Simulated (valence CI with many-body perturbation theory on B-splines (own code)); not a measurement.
# Energy levels of Fl⁸²⁺

Calculated by valence CI with perturbative core correlation (CI+MBPT): four valence electrons over a frozen Dirac-Fock core [Ar] 3d10, radial functions for each j: 11 s, 11 p, 9 d, 7 f, 5 g, 2 h, 1 i, with the one-electron correlation potential Σ1, the two-electron term Σ2, the three-electron term Σ3, Breit, model QED; selected CI, second order for the rest (own B-spline code, finite nucleus).

No measured spectrum was set against this ion. As an estimate, large intervals hold to a few tenths of a per cent, small ones and those within an open d or f shell to about a per cent. The start configuration was taken from a lighter ion of the sequence.

Levels 46 to 80 of 80, with energies above the lowest level, (4s^2 4p1/2^2) J=0. "Leading %" is the weight of the configuration and term that name the level; weights of strongly mixed levels are sums over their largest components and can fall short. In the jj column 3d3/2^4 stands for four electrons in 3d with j = 3/2. Lifetimes count E1, E2, E3, M1 and M2 decay at the calculated energies, and are blank where another channel may lead or the interval is too uncertain; long ones can be off by a factor of two.

```tsv
No.	Configuration	Term	J	E (eV)	Leading %	Second component	Leading jj	Lifetime
46	4s 4p2 4d	1F	3	2654.4	28	25 % 4s 4p2 4d 3G	4s 4p1/2 4p3/2 4d3/2 (99 %)	22.6 fs
47	4s 4p2 4d	3D	1	2656.6	27	13 % 4s 4p2 4d 3P	4s 4p1/2 4p3/2 4d3/2 (99 %)	21.5 fs
48	4s 4p2 4d	3D	2	2659.7	31	17 % 4s 4p2 4d 5P	4s 4p1/2 4p3/2 4d3/2 (96 %)	17.0 fs
49	4s 4p2 4d	3D	1	2660.8	34	24 % 4s 4p2 4d 5P	4s 4p1/2 4p3/2 4d3/2 (99 %)	21.2 fs
50	4s 4p2 4d	3F	3	2660.9	26	20 % 4s 4p2 4d 3G	4s 4p1/2 4p3/2 4d3/2 (99 %)	21.1 fs
51	4s 4p2 4d	3D	1	2684.6	35	27 % 4s 4p2 4d 1P	4s 4p1/2 4p3/2 4d3/2 (99 %)	10.8 fs
52	4s 4p2 4d	3F	2	2686.6	30	19 % 4s 4p2 4d 1D	4s 4p1/2 4p3/2 4d3/2 (91 %)	11.1 fs
53	4s 4p2 4d	3P	0	2689.5	68	17 % 4s 4p2 4d 1S	4s 4p1/2 4p3/2 4d3/2 (85 %)	12.0 fs
54	4s2 4d2	3F	2	2765.2	62	24 % 4s2 4d2 1D	4s^2 4d3/2^2 (90 %)	9.31 fs
55	4s2 4d2	3P	0	2782.7	57	33 % 4s2 4d2 1S	4s^2 4d3/2^2 (91 %)	9.20 fs
56	4s 4p2 4d	5D	4	2797.8	46	34 % 4s 4p2 4d 5F	4s 4p1/2 4p3/2 4d5/2 (100 %)	3.56 ps
57	4s 4p2 4d	3G	5	2816.9	65	35 % 4s 4p2 4d 5F	4s 4p1/2 4p3/2 4d5/2 (99 %)	18.7 ps
58	4s 4p2 4d	3P	2	2817.7	35	17 % 4s 4p2 4d 5P	4s 4p1/2 4p3/2 4d5/2 (98 %)	136 fs
59	4s 4p2 4d	3F	3	2827.7	39	29 % 4s 4p2 4d 5P	4s 4p1/2 4p3/2 4d5/2 (99 %)	259 fs
60	4s 4p2 4d	3D	3	2835.3	62	10 % 4s 4p2 4d 5D	4s 4p1/2 4p3/2 4d5/2 (99 %)	118 fs
61	4s 4p2 4d	3P	1	2837.7	32	29 % 4s 4p2 4d 3D	4s 4p1/2 4p3/2 4d5/2 (99 %)	302 fs
62	4s 4p2 4d	3F	4	2839.9	38	37 % 4s 4p2 4d 1G	4s 4p1/2 4p3/2 4d5/2 (97 %)	132 fs
63	4s 4p2 4d	1D	2	2842.1	33	16 % 4s 4p2 4d 3F	4s 4p1/2 4p3/2 4d5/2 (97 %)	106 fs
64	4s 4p2 4d	3D	3	2847.1	42	25 % 4s 4p2 4d 3F	4s 4p1/2 4p3/2 4d5/2 (98 %)	26.6 fs
65	4s 4p2 4d	3F	4	2850.9	61	22 % 4s 4p2 4d 3G	4s 4p1/2 4p3/2 4d5/2 (95 %)	44.8 fs
66	4s 4p2 4d	3D	1	2852.8	36	23 % 4s 4p2 4d 1P	4s 4p1/2 4p3/2 4d5/2 (97 %)	57.9 fs
67	4s 4p2 4d	3S	1	2864.3	29	17 % 4s 4p2 4d 3D	4s 4p1/2 4p3/2 4d5/2 (98 %)	66.1 fs
68	4s 4p2 4d	3P	0	2864.6	53	41 % 4s 4p2 4d 1S	4s 4p1/2 4p3/2 4d5/2 (97 %)	177 fs
69	4s 4p2 4d	3D	2	2866.6	39	26 % 4s 4p2 4d 1D	4s 4p1/2 4p3/2 4d5/2 (96 %)	34.3 fs
70	4p3 4d	3D°	2	2867.3	30	18 % 4p3 4d 3F°	4p1/2^2 4p3/2 4d3/2 (92 %)	70.0 fs
71	4s 4p2 4d	1F	3	2868.4	46	26 % 4s 4p2 4d 3F	4s 4p1/2 4p3/2 4d5/2 (96 %)	33.7 fs
72	4s 4p2 4d	3P	2	2871.3	44	17 % 4s 4p2 4d 3F	4s 4p1/2 4p3/2 4d5/2 (97 %)	27.4 fs
73	4p3 4d	3P°	0	2874.0	62	22 % 4p3 4d 5D°	4p1/2^2 4p3/2 4d3/2 (94 %)	57.7 fs
74	4p3 4d	3D°	1	2878.9	35	27 % 4p3 4d 3P°	4p1/2^2 4p3/2 4d3/2 (96 %)	47.4 fs
75	4p3 4d	3F°	3	2880.1	27	22 % 4p3 4d 3G°	4p1/2^2 4p3/2 4d3/2 (97 %)	36.5 fs
76	4s 4p 4d2	5G°	2	2925.4	51	35 % 4s 4p 4d2 3F°	4s 4p1/2 4d3/2^2 (96 %)	59.0 fs
77	4s2 4d2	3F	3	2935.9	46	25 % 4s2 4p 4f 3F	4s^2 4p3/2 4f5/2 (52 %)	37.8 fs
78	4s2 4d2	1G	4	2938.1	37	27 % 4s2 4p 4f 3G	4s^2 4p3/2 4f5/2 (49 %)	32.7 fs
79	4s 4p 4d2	3G°	3	2943.4	26	21 % 4s 4p 4d2 5G°	4s 4p1/2 4d3/2^2 (98 %)	58.5 fs
80	4s2 4p 4f	3F	2	2946.2	27	21 % 4s2 4d2 3P	4s^2 4p3/2 4f5/2 (52 %)	34.4 fs
```

Run time: the calculation behind this took 3.8 min of wall time on one thread of Arm Neoverse V1. The host was shared, so the time is rough.
